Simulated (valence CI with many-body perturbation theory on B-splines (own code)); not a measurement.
# Questions on At52+

Method: configuration interaction combined with many-body perturbation theory (CI+MBPT): five valence electrons over a frozen Dirac-Fock core [Ar] 3d10, radial functions for each j: 9 s, 9 p, 8 d, 6 f, 3 g, 1 h, with the one-electron correlation potential Σ1 (screened to all orders), the two-electron term Σ2, the three-electron term Σ3, Breit, model QED; selected single and double excitations, second order for the rest (own B-spline code, finite nucleus).

No measured spectrum was set against this ion. As an estimate, large intervals hold to a few tenths of a per cent, small ones and those within an open d or f shell to about a per cent. Among the levels kept, up to 340 cm⁻¹ of a level comes from second order outside the variational space, and about a tenth of that is noise between levels of different J, which matters for small intervals.

Levels are named by their leading jj configuration (3d3/2^4 stands for four electrons in 3d with j = 3/2), which in mixed levels can hold well under half, so a name can repeat and another be missing.

Rates and lifetimes use the calculated energies. Strong lines usually hold to 10 to 20 %, long lifetimes can be off by a factor of two.

Problem. What is the ground level?

Solution. (4s^2 4p1/2^2 4p3/2) J=3/2, composition 48 % 4s2 4p3 2P° + 27 % 4s2 4p3 2D° + 24 % 4s2 4p3 4S°, g = 1.346.

Problem. Among levels below 44.980 Ry, which E1 lines absorb most strongly from the ground level?

Solution. to (4s^2 4p1/2 4p3/2 4d3/2) J=5/2 at 3.017 nm, f = 0.775; to (4s^2 4p1/2 4p3/2 4d3/2) J=3/2 at 3.001 nm, f = 0.684; to (4s 4p1/2^2 4p3/2^2) J=3/2 at 3.623 nm, f = 0.291.

Problem. What are the static dipole polarisabilities of the lowest levels?

Solution. (4s^2 4p1/2^2 4p3/2) J=3/2 0.0160 (tensor 0.00096) bohr³, of which the core gives 0.00104.

Problem. How well does LS coupling describe the low levels?

Solution. Among the lowest 20 levels the leading LS term, summed over configurations, holds 55 % on average. For single configurations the figures are 54 % in LS and 97 % in jj coupling. Terms mix most in the J = 5/2 level at 17.964 Ry, where the leading one holds 33 %.

Problem. Where does the other parity begin?

Solution. At (4s^2 4p1/2^2 4d3/2) J=3/2, 14.254 Ry.

Problem. Name the longest-lived excited levels whose lifetime is computed, and their main decay.

Solution. (4s^2 4p1/2 4p3/2 4d5/2) J=9/2 at 32.027 Ry lives 388 ns, mostly by E2 to (4s^2 4p1/2^2 4d5/2) J=5/2; (4s^2 4p1/2 4p3/2^2) J=5/2 at 14.705 Ry lives 60.5 ns, mostly by M1 to (4s^2 4p1/2^2 4p3/2) J=3/2; (4s^2 4p1/2 4p3/2^2) J=1/2 at 15.325 Ry lives 22.9 ns, mostly by M1 to (4s^2 4p1/2^2 4p3/2) J=3/2.

Problem. What is the ionisation energy?

Solution. 3044.6 eV; NIST lists 3042 ± 4 eV (theoretical).

Run time: the calculation behind this took 4 min (wall time) on one thread of Arm Neoverse V1. The host was shared with other jobs.
